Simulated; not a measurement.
All-electron atom: No33+ in [Xe] 4f14 5d1. Method: scalar-relativistic Kohn-Sham, exchange-only LDA, spin-polarised, spherical densities, point nucleus; open shells are filled with parallel spins first (spin-orbit coupling, left out, can overturn this in heavy ions); computed with a radial shooting solver on a logarithmic mesh with Libxc functionals.

Normalised radial functions P(r) = r R(r), r in bohr:

r	5s up
0.000647	0.1846
0.0008493	0.2152
0.001115	0.2485
0.001463	0.2833
0.001921	0.3175
0.002521	0.3474
0.003309	0.3673
0.004343	0.3690
0.005701	0.3418
0.007483	0.2737
0.009822	0.1540
0.01289	-0.0196
0.01692	-0.2311
0.02221	-0.4328
0.02916	-0.5398
0.03858	-0.4424
0.05063	-0.0902
0.06646	0.4137
0.08724	0.7493
0.1145	0.5308
0.1503	-0.2715
0.1973	-1.0041
0.259	-0.7693
0.3399	0.4709
0.4461	1.5852
0.5856	1.5783
0.7686	0.8039
1.009	0.2061
1.324	0.0233
1.738	0.0009
2.282	0.0000

5s up: eigenvalue -1389.9 eV, 4 radial nodes at r = 0.0125, 0.0533, 0.139, 0.310 bohr, <r> = 0.516 bohr, 90 % of the charge inside 0.719 bohr.

The calculation behind this took 0.31 s on one thread (processor not recorded).
